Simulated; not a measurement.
Polarisabilities and homonuclear dispersion coefficients (atomic units). Code: a radial shooting solver on a logarithmic mesh with Libxc functionals. Model: non-relativistic Kohn-Sham, LDA (Slater exchange, Perdew-Wang correlation), spin-polarised, spherical densities, point nucleus; open shells are filled with parallel spins first (spin-orbit coupling, left out, can overturn this in heavy ions). Response by self-consistent Sternheimer equations with the Hartree and adiabatic LDA kernel. For heavy and open-shell atoms this level of theory can miss by tens of per cent. "Uncoupled" leaves out the induced potential. Quadrupole and octupole values are given only where no p, d or f shell is open. The Sternheimer factor gamma scales a distant field gradient at the nucleus by 1 - gamma.

[
 {"species": "Ca", "configuration": "[Ar] 4s2", "alpha1 (bohr^3)": "148.6", "alpha1, uncoupled": "277.5", "alpha2 (bohr^5)": "3307", "alpha3 (bohr^7)": "72690", "C6": "1991", "C8": "221800", "Sternheimer gamma": "4.09", "recommended alpha1": "160.8 +/- 4"},
 {"species": "Kr2+", "configuration": "[Ar] 3d10 4s2 4p4", "alpha1 (bohr^3)": "7.553", "alpha1, uncoupled": "12.04", "alpha2 (bohr^5)": "-", "alpha3 (bohr^7)": "-", "C6": "37.45", "C8": "-", "Sternheimer gamma": "-", "recommended alpha1": "-"},
 {"species": "Sr+", "configuration": "[Kr] 5s1", "alpha1 (bohr^3)": "87.65", "alpha1, uncoupled": "112.0", "alpha2 (bohr^5)": "2079", "alpha3 (bohr^7)": "16700", "C6": "735.7", "C8": "61220", "Sternheimer gamma": "-4.05", "recommended alpha1": "-"},
 {"species": "Kr", "configuration": "[Kr]", "alpha1 (bohr^3)": "18.04", "alpha1, uncoupled": "27.78", "alpha2 (bohr^5)": "112.4", "alpha3 (bohr^7)": "1527", "C6": "140.8", "C8": "4612", "Sternheimer gamma": "-84.5", "recommended alpha1": "16.78 +/- 0.02"},
 {"species": "B", "configuration": "[He] 2s2 2p1", "alpha1 (bohr^3)": "23.96", "alpha1, uncoupled": "35.68", "alpha2 (bohr^5)": "-", "alpha3 (bohr^7)": "-", "C6": "117.7", "C8": "-", "Sternheimer gamma": "-", "recommended alpha1": "20.5 +/- 0.1"},
 {"species": "Tc", "configuration": "[Kr] 4d5 5s2", "alpha1 (bohr^3)": "84.82", "alpha1, uncoupled": "165.5", "alpha2 (bohr^5)": "-", "alpha3 (bohr^7)": "-", "C6": "968.7", "C8": "-", "Sternheimer gamma": "-", "recommended alpha1": "79 +/- 10"},
 {"species": "Rb", "configuration": "[Kr] 5s1", "alpha1 (bohr^3)": "301.1", "alpha1, uncoupled": "353.4", "alpha2 (bohr^5)": "7955", "alpha3 (bohr^7)": "258900", "C6": "4298", "C8": "638700", "Sternheimer gamma": "-19.7", "recommended alpha1": "319.8 +/- 0.3"}
]

Recommended values: Schwerdtfeger and Nagle, table of static dipole polarisabilities (2023 update), measured or computed.

Beside tabulated values, note that relativity, absent from the non-relativistic runs, is large for the heavy elements.

Cost: 7 timed runs behind this took 0.2 to 1.1 s of wall time each (median 0.85 s), on one thread (processor not recorded).
